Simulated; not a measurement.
Input:

Input:
```yaml
crystal:
  periodic: [false, false, false]
  atoms:
    - {symbol: C, position_ang: [-1.53987489, 0.03915439, 0.09174102]}
    - {symbol: C, position_ang: [-0.36193975, -0.37539377, -0.77845974]}
    - {symbol: C, position_ang: [0.96532681, -0.11600465, -0.24776119]}
    - {symbol: O, position_ang: [1.20764649, 0.42101830, 0.86771278]}
    - {symbol: H, position_ang: [-1.54887711, -0.49308341, 1.04573096]}
    - {symbol: H, position_ang: [-1.55404977, 1.11655263, 0.27192710]}
    - {symbol: H, position_ang: [-2.47047873, -0.20749115, -0.41510041]}
    - {symbol: H, position_ang: [-0.37059478, 0.09573811, -1.77631676]}
    - {symbol: H, position_ang: [-0.36563074, -1.44897971, -1.03372118]}
    - {symbol: H, position_ang: [1.86558377, -0.37963425, -0.80217097]}
    - {symbol: H, position_ang: [0.40180237, 0.66221553, 1.37482849]}
basis:
  gaussian:
    orbitals: def2-TZVPD
hamiltonian:
  xc: {name: B3LYP}
total_charge: 1
output: {forces: true}
```

### Question
Which total energy does the run end on?

### Answer
-193.54017 Eh (B3LYP/def2-TZVPD). The basis has 214 functions.
